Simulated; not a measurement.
The gradient vanishes at this geometry of [SF3]+ (point group C3v).

```xyz
4

S     -0.1234    -0.4891     0.0000
F     -0.6175     0.3642     1.1723
F     -0.6175     0.3642    -1.1723
F      1.3586    -0.1018     0.0000
```
Charge +1, spin multiplicity 1.

**Question.** Minimum or saddle, according to PBE/def2-TZVP, restricted as run?

**Answer.** Minimum. Harmonic wavenumbers (cm⁻¹): 356, 356, 492, 916, 925, 925.
